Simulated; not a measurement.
One composition, many first guesses: [PbH5]−. Multiplicity 1 throughout.

The numbers are results of PBE/def2-TZVPD with def2 ECPs, restricted, not measurements.

```
                  start                                                                                                                      first stationary point                   final structure  point group  ΔE (kcal/mol)
-  --------------------  ------------------------------------------------------------------------------------------------------------------------------------------  --------------------------------  -----------  -------------
A      square pyramidal  first-order saddle (C4v; square pyramidal; against the end: H–Pb 1.82/1.92 against 1.85/1.97 Å; sorted bond angles differing by up to 35°)  same bonds, trigonal bipyramidal          D3h            0.0
B  trigonal bipyramidal                                                                                                                                     minimum  same bonds, trigonal bipyramidal          D3h            0.0
C     pentagonal planar                                                                                                                                     minimum  same bonds, trigonal bipyramidal          D3h            0.0
```

A symmetric start tends to keep its symmetry and may stop on a saddle point; such points were followed down their imaginary modes. ΔE is the electronic energy of the final structure above the lowest one found. Bonds are judged by distance (1.2 times the sum of covalent radii, 1.32 for bridging hydrogen, 1.5 where pieces are held stiffly; atoms across a flat four-ring of two O, N, S or halogen bridges, and doubly bridged s-block atoms, are not joined). These are local relaxations, not a global search.
Spin–orbit coupling is left out, which matters for heavy atoms.
C: The run left the plane of its flat start without a push: numerical noise or an electronic solution of lower symmetry broke it.
